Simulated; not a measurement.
The numbers below are computed, except where a source is named.
All-electron atom: Th20+ in [Xe] 4f14 5d2. Level of theory: non-relativistic Kohn-Sham, PBE, spin-polarised, spherical densities, point nucleus; open shells are filled with parallel spins first (spin-orbit coupling, left out, can overturn this in heavy ions); relativity is left out, which matters for an element this heavy (a radial shooting solver on a logarithmic mesh with Libxc functionals).

X-ray form factor f0, the Fourier transform of the density (f0(0) = 70):

| sin(theta)/lambda (1/angstrom) | f0 (electrons) |
|---|---|
| 0.05 | 69.778 |
| 0.1 | 69.120 |
| 0.15 | 68.052 |
| 0.2 | 66.615 |
| 0.25 | 64.860 |
| 0.3 | 62.848 |
| 0.4 | 58.307 |
| 0.5 | 53.479 |
| 0.6 | 48.749 |
| 0.8 | 40.415 |
| 1 | 33.806 |
| 1.25 | 27.362 |
| 1.5 | 22.384 |
| 2 | 16.150 |

Time and hardware: the run behind this took 0.21 s of wall time on one thread (processor not recorded).
